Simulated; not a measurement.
Computed with an electronic-structure code on PBE0-D4/def2-TZVP structures; ΔE is electronic, products minus reactants. CCSD(T)/CBS adds triple-zeta CCSD(T) − MP2 to the extrapolated MP2 energy (def2 sets, frozen cores). DFT in def2-TZVPP. B3LYP here is the variant with VWN-RPA as its local correlation; programs differ in this. Scalar relativity is left out up to krypton. One conformer a species, not always the lowest.

Consider the isomerisation: `[CH3][Zn][CH2]Cl` → `C[CH](Cl)[ZnH]`.

```json
{"level": "PBE-D4", "ΔE (kJ/mol)": "27.8", "difference from CCSD(T)/CBS": "-3.6"}
{"level": "r2SCAN-D4", "ΔE (kJ/mol)": "28.0", "difference from CCSD(T)/CBS": "-3.4"}
{"level": "PBE0-D4", "ΔE (kJ/mol)": "27.2", "difference from CCSD(T)/CBS": "-4.2"}
{"level": "B3LYP-D4", "ΔE (kJ/mol)": "26.7", "difference from CCSD(T)/CBS": "-4.7"}
{"level": "ωB97X-V", "ΔE (kJ/mol)": "26.9", "difference from CCSD(T)/CBS": "-4.5"}
{"level": "B2PLYP", "ΔE (kJ/mol)": "31.8", "difference from CCSD(T)/CBS": "0.4"}
{"level": "PBE", "ΔE (kJ/mol)": "31.2", "difference from CCSD(T)/CBS": "-0.2"}
{"level": "r2SCAN", "ΔE (kJ/mol)": "28.7", "difference from CCSD(T)/CBS": "-2.7"}
{"level": "B3LYP", "ΔE (kJ/mol)": "32.2", "difference from CCSD(T)/CBS": "0.8"}
{"level": "MP2/def2-TZVPP", "ΔE (kJ/mol)": "33.1", "difference from CCSD(T)/CBS": "1.7"}
{"level": "SCS-MP2/def2-TZVPP", "ΔE (kJ/mol)": "30.1", "difference from CCSD(T)/CBS": "-1.3"}
{"level": "CCSD/def2-TZVPP", "ΔE (kJ/mol)": "28.9", "difference from CCSD(T)/CBS": "-2.5"}
{"level": "CCSD(T)/def2-TZVPP", "ΔE (kJ/mol)": "28.8", "difference from CCSD(T)/CBS": "-2.6"}
{"level": "SCS-MP2/def2-QZVPP", "ΔE (kJ/mol)": "31.8", "difference from CCSD(T)/CBS": "0.4"}
{"level": "MP2/CBS(def2)", "ΔE (kJ/mol)": "35.7", "difference from CCSD(T)/CBS": "4.3"}
{"level": "CCSD/CBS(def2)", "ΔE (kJ/mol)": "31.5", "difference from CCSD(T)/CBS": "0.1"}
{"level": "CCSD(T)/CBS", "ΔE (kJ/mol)": "31.4", "difference from CCSD(T)/CBS": "0"}
```

Largest T1 diagnostic among the species: 0.014.

The D4 term adds −5.5 kJ/mol with B3LYP and −2.8 kJ/mol with PBE0; it sums over pairs of atoms, weighted by their polarisabilities, and B3LYP, whose exchange is more repulsive, gets the larger term. In def2-TZVPP, CCSD(T) changes the Hartree–Fock value by +5.9 kJ/mol (the triples alone add −0.1 kJ/mol) and MP2 changes it by +10.1 kJ/mol.

CCSD(T)/CBS has its own doubt, a few kJ/mol, so smaller differences from it don't rank the levels.

Wall-clock times of runs on species here (9 atoms): PBE-D4/def2-TZVPP single point (2 runs), 2.6 to 3.9 s each; PBE0-D4/def2-TZVPP single point (2 runs), 3.2 to 5.5 s each; r2SCAN-D4/def2-TZVPP single point (2 runs), 5.5 to 7.5 s each; B3LYP-D4/def2-TZVPP single point (2 runs), 5.5 to 8 s each; wB97X-V/def2-TZVPP single point (2 runs), 8.5 to 13 s each; PBE0-D4/def2-TZVP relaxation (2 runs), 26 to 33 s each. They ran on 4 threads of Arm Neoverse N1 or Arm Neoverse V1. The hosts were shared, and the program was a development build.
